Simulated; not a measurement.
Reactions of Cl2FH3OSi2, SMILES `O[SiH](Cl)[SiH](F)Cl`.

Gas-phase electronic energies from the program, PBE0-D4/def2-TZVP geometries. CCSD(T)/CBS adds triple-zeta CCSD(T) − MP2 to the extrapolated MP2 energy (def2 sets, frozen cores). This one scheme is used for every species. Functionals use def2-TZVPP. No spin–orbit coupling; open shells (•) take unrestricted orbitals. For Ge outer-core shells are correlated without core-valence functions, which leaves a few kJ/mol of doubt a bond. Scalar relativity is left out up to krypton. Each species was taken in one conformer, which may not be the lowest.

| reaction | CCSD(T)/CBS(def2) (kJ/mol) |
| --- | --- |
| `O[Si@H](Cl)[Si@H](F)Cl` + NH₃ → `N[SiH](O)Cl` + `F[SiH2]Cl` | ? |
| `O[Si@H](Cl)[Si@H](F)Cl` → `O[SiH](F)[SiH](Cl)Cl` | -5 |
| `O[Si@H](Cl)[Si@H](F)Cl` → `[OH]`• + `F[SiH](Cl)[SiH]Cl`• | 538 |
| `O[Si@H](Cl)[Si@H](F)Cl` + H₂ → `F[SiH](Cl)[SiH2]Cl` + H₂O | ? |
| `O[Si@H](Cl)[Si@H](F)Cl` + CH₃OH → `CO[Si@H](Cl)[Si@H](O)Cl` + H–F | 25 |
| `O[Si@H](Cl)[Si@H](F)Cl` + H₂O → `O[Si@H](Cl)[Si@@H](O)F` + HCl | ? |
| `O[Si@H](Cl)[Si@H](F)Cl` + `O[SiH](O)O` → `O[SiH](O)O[SiH](O)Cl` + `F[SiH2]Cl` | -153 |
| `O[Si@H](Cl)[Si@H](F)Cl` → `O[SiH]Cl`• + `F[SiH]Cl`• | 337 |
| `O[Si@H](Cl)[Si@H](F)Cl` + H₂ → `O[SiH2][SiH](F)Cl` + HCl | 89 |
| `O[Si@H](Cl)[Si@H](F)Cl` + `[SH][GeH2][Cl]` → `O[SiH](Cl)[S][GeH2][Cl]` + `F[SiH2]Cl` | -90 |

(1) Fill in the missing values. (Best estimate.)

Largest T1 diagnostic: 0.014, for `O[SiH]Cl`•.

Results:

(1) The calculation gave: `O[Si@H](Cl)[Si@H](F)Cl` + NH₃ → `N[SiH](O)Cl` + `F[SiH2]Cl`: -87.0 kJ/mol; `O[Si@H](Cl)[Si@H](F)Cl` + H₂ → `F[SiH](Cl)[SiH2]Cl` + H₂O: +77.1 kJ/mol; `O[Si@H](Cl)[Si@H](F)Cl` + H₂O → `O[Si@H](Cl)[Si@@H](O)F` + HCl: -3.0 kJ/mol.

Wall-clock times of runs on species here (2 to 13 atoms): PBE0-D4/def2-TZVPP single point (22 runs), 0.05 to 7 s each on 2 to 4 threads, plus one NVIDIA H100 GPU for 3 of the runs; PBE0-D4/def2-TZVP vibrational analysis (16 runs), 0.15 s to 3.6 min each on 2 to 4 threads. They ran on various AMD EPYC, Arm Neoverse and Intel Xeon processors (where recorded). Some hosts and some GPUs were shared, so the times are rough. The program was a development build.
